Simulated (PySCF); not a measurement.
All of these have the formula C3H8N2OSi2. Method used: TDDFT B3LYP/def2-SVPD, vertical, gas phase, core orbitals frozen in the response (PySCF 2.14.0, density-fitted response routines). Geometries: GFN2-xTB; one conformer of each isolated species. Triplets are in the Tamm–Dancoff approximation.

A. `[H]/N=C\CO[Si@H](C#N)[SiH3]`
B. `C(O[Si@@H](C#N)[SiH3])N=C`
C. `C=N[SiH2][Si@@H](C#N)OC`

Lowest singlet levels (six at most, fewer where fewer were computed) with oscillator strengths:

1. 4.00 eV (f 0.000); 4.76 eV (f 0.002); 5.61 eV (f 0.009); 5.81 eV (f 0.023); 6.14 eV (f 0.003); 6.18 eV (f 0.015); T1 3.44 eV
2. 4.74 eV (f 0.005); 5.56 eV (f 0.006); 5.81 eV (f 0.028); 6.19 eV (f 0.005); 6.46 eV (f 0.012); 6.53 eV (f 0.058); T1 4.08 eV
3. 5.27 eV (f 0.005); 5.30 eV (f 0.003); 5.98 eV (f 0.000); 6.10 eV (f 0.019); 6.36 eV (f 0.003); 6.39 eV (f 0.006); T1 4.47 eV

Problem. Match each spectrum to its molecule.

Solution. 1 = C, 2 = B, 3 = A.
- A: S1 at 5.27 eV, HOMO→LUMO (97%); Löwdin shares by element: HOMO nitrogen 62% or more, carbon 22% or more, hydrogen 8% or more; LUMO silicon 41%, carbon 19% or more, nitrogen 17% or more (atoms not listed hold the other 23%); HOMO -7.52 and LUMO -1.63 eV.
- B: S1 at 4.74 eV, HOMO→LUMO (85%), HOMO-1→LUMO (11%); Löwdin shares by element: HOMO nitrogen 26% or more, silicon 24%, oxygen 14% (atoms not listed hold the other 36%); LUMO carbon 34% or more, nitrogen 29% or more, hydrogen 12% or more (atoms not listed hold the other 25%); HOMO -7.71 and LUMO -1.73 eV.
- C: S1 at 4.00 eV, HOMO→LUMO (66%), HOMO→LUMO+1 (33%); Löwdin shares by element: HOMO nitrogen 57% or more, carbon 16% or more, silicon 10% or more, hydrogen 6% or more; LUMO silicon 26%, carbon 20% or more, nitrogen 16% or more (atoms not listed hold the other 37%); HOMO -7.06 and LUMO -1.57 eV.

Time and hardware: 3 timed runs behind this (TDDFT B3LYP/def2-SVPD; inputs of 16 atoms) took 66 to 91 s of wall time each, on one thread of Arm Neoverse N1 or Arm Neoverse V1. The hosts were shared, so the times are rough.
